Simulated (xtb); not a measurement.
xtb input (GFN1-xTB):

```bash
xtb mol.xyz --gfn 1 --sp --chrg 0 --uhf 0
```
mol.xyz:
```
4

N     -1.10139600     0.28069552     0.24706094
C      0.04274511    -0.02393513    -0.00078960
O      1.14816135    -0.19903996    -0.32068421
H     -1.73198952    -0.22893827     0.84078472
```

Output:

```
           -------------------------------------------------
          |                Calculation Setup                |
           -------------------------------------------------

           -------------------------------------------------
          |                 G F N 1 - x T B                 |
           -------------------------------------------------

        Reference                      10.1021/acs.jctc.7b00118
      * Hamiltonian:
        H0-scaling (s, p, d)           1.850000    2.250000    2.000000
        zeta-weighting                 0.000000
      * Dispersion:
        s8                             2.400000
        a1                             0.630000
        a2                             5.000000
        s9                             0.000000
      * Repulsion:
        kExp                           1.500000
        rExp                           1.000000
      * Coulomb:
        alpha                          2.000000
        third order                    atomic
        anisotropic                    false
      * Halogen bond correction:
        rad-scale                      1.300000
        damping                        0.440000

          ...................................................
          :                      SETUP                      :
          :.................................................:
          :  # basis functions                  14          :
          :  # atomic orbitals                  14          :
          :  # shells                            8          :
          :  # electrons                        16          :
          :  # halogen bonds                     0          :
          :  max. iterations                   250          :
          :  Hamiltonian                  GFN1-xTB          :
          :  restarted?                      false          :
          :  GBSA solvation                  false          :
          :  PC potential                    false          :
          :  electronic temp.          300.0000000     K    :
          :  accuracy                    1.0000000          :
          :  -> integral cutoff          0.2500000E+02      :
          :  -> integral neglect         0.1000000E-07      :
          :  -> SCF convergence          0.1000000E-05 Eh   :
          :  -> wf. convergence          0.2000000E-04 e    :
          :  Broyden damping             0.4000000          :
          :  net charge                          0          :
          :  unpaired electrons                  0          :
          ...................................................

 iter      E             dE          RMSdq      gap      omega  full diag
   1    -10.6198341 -0.106198E+02  0.851E+00    6.71       0.0  T
   2    -10.6748491 -0.550150E-01  0.504E+00    5.92       1.0  T
   3    -10.6768089 -0.195981E-02  0.249E+00    6.35       1.0  T
   4    -10.6802685 -0.345956E-02  0.168E-01    6.12       1.0  T
   5    -10.6804050 -0.136540E-03  0.318E-02    6.16       1.6  T
   6    -10.6804072 -0.220427E-05  0.183E-02    6.16       2.7  T
   7    -10.6804088 -0.159347E-05  0.285E-04    6.16     175.6  T
   8    -10.6804088  0.103901E-08  0.556E-04    6.16      90.0  T
   9    -10.6804088 -0.111881E-08  0.929E-07    6.16   53834.9  T
  10    -10.6804088  0.710543E-14  0.627E-09    6.16  100000.0  T

   *** convergence criteria satisfied after 10 iterations ***

         #    Occupation            Energy/Eh            Energy/eV
      -------------------------------------------------------------
         1        2.0000           -0.8412534             -22.8917
         2        2.0000           -0.8078805             -21.9835
         3        2.0000           -0.6680827             -18.1795
         4        2.0000           -0.6419758             -17.4691
         5        2.0000           -0.6380931             -17.3634
         6        2.0000           -0.6017167             -16.3735
         7        2.0000           -0.5035290             -13.7017
         8        2.0000           -0.4837489             -13.1635 (HOMO)
         9                         -0.2574884              -7.0066 (LUMO)
        10                         -0.2240630              -6.0971
        11                         -0.1296604              -3.5282
        12                          0.2836038               7.7173
        13                          0.3728057              10.1446
        14                          1.3886805              37.7879
      -------------------------------------------------------------
                  HL-Gap            0.2262605 Eh            6.1569 eV
             Fermi-level           -0.3706186 Eh          -10.0850 eV

 SCC (total)                   0 d,  0 h,  0 min,  0.003 sec
 SCC setup                      ...        0 min,  0.000 sec (  3.504%)
 Dispersion                     ...        0 min,  0.000 sec (  1.512%)
 classical contributions        ...        0 min,  0.000 sec (  0.669%)
 integral evaluation            ...        0 min,  0.001 sec ( 21.528%)
 iterations                     ...        0 min,  0.001 sec ( 36.674%)
 molecular gradient             ...        0 min,  0.001 sec ( 29.137%)
 printout                       ...        0 min,  0.000 sec (  6.613%)

         :::::::::::::::::::::::::::::::::::::::::::::::::::::
         ::                     SUMMARY                     ::
         :::::::::::::::::::::::::::::::::::::::::::::::::::::
         :: total energy             -10.543598018009 Eh    ::
         :: gradient norm              0.034314885224 Eh/a0 ::
         :: HOMO-LUMO gap              6.156861606434 eV    ::
         ::.................................................::
         :: SCC energy               -10.680408802650 Eh    ::
         :: -> electrostatic           0.054164730053 Eh    ::
         :: repulsion energy           0.137403151483 Eh    ::
         :: dispersion energy         -0.000592366843 Eh    ::
         :: halogen bond corr.         0.000000000000 Eh    ::
         :: add. restraining           0.000000000000 Eh    ::
         :: total charge               0.000000000000 e     ::
         :::::::::::::::::::::::::::::::::::::::::::::::::::::

           -------------------------------------------------
          |                Property Printout                |
           -------------------------------------------------

    * Orbital Energies and Occupations

         #    Occupation            Energy/Eh            Energy/eV
      -------------------------------------------------------------
         1        2.0000           -0.8412534             -22.8917
         2        2.0000           -0.8078805             -21.9835
         3        2.0000           -0.6680827             -18.1795
         4        2.0000           -0.6419758             -17.4691
         5        2.0000           -0.6380931             -17.3634
         6        2.0000           -0.6017167             -16.3735
         7        2.0000           -0.5035290             -13.7017
         8        2.0000           -0.4837489             -13.1635 (HOMO)
         9                         -0.2574884              -7.0066 (LUMO)
        10                         -0.2240630              -6.0971
        11                         -0.1296604              -3.5282
        12                          0.2836038               7.7173
        13                          0.3728057              10.1446
        14                          1.3886805              37.7879
      -------------------------------------------------------------
                  HL-Gap            0.2262605 Eh            6.1569 eV
             Fermi-level           -0.3706186 Eh          -10.0850 eV

  Mulliken/CM5 charges         n(s)   n(p)   n(d)
Note: The following floating-point exceptions are signalling: IEEE_DENORMAL
normal termination of xtb
     1N    -0.43876 -0.73070   1.464  3.975  0.000
     2C     0.57473  0.71359   0.958  2.468  0.000
     3O    -0.40673 -0.44570   1.724  4.683  0.000
     4H     0.27076  0.46282   0.729  0.000  0.000

Wiberg/Mayer (AO) data.
largest (>0.10) Wiberg bond orders for each atom

 ---------------------------------------------------------------------------
     #   Z sym  total        # sym  WBO       # sym  WBO       # sym  WBO
 ---------------------------------------------------------------------------
     1   7 N    3.199 --     2 C    1.994     4 H    0.873     3 O    0.332
     2   6 C    3.889 --     1 N    1.994     3 O    1.862
     3   8 O    2.219 --     2 C    1.862     1 N    0.332
     4   1 H    0.931 --     1 N    0.873
 ---------------------------------------------------------------------------

Topologies differ in total number of bonds
Writing topology from bond orders to xtbtopo.mol

 dipole moment from electron density (au)
     X       Y       Z
  -0.9172  -0.4144   0.6431  total (Debye):    3.036

           -------------------------------------------------
          | TOTAL ENERGY              -10.543598018009 Eh   |
          | GRADIENT NORM               0.034314885224 Eh/α |
          | HOMO-LUMO GAP               6.156861606434 eV   |
           -------------------------------------------------

------------------------------------------------------------------------
------------------------------------------------------------------------
 total:
 SCF:
```
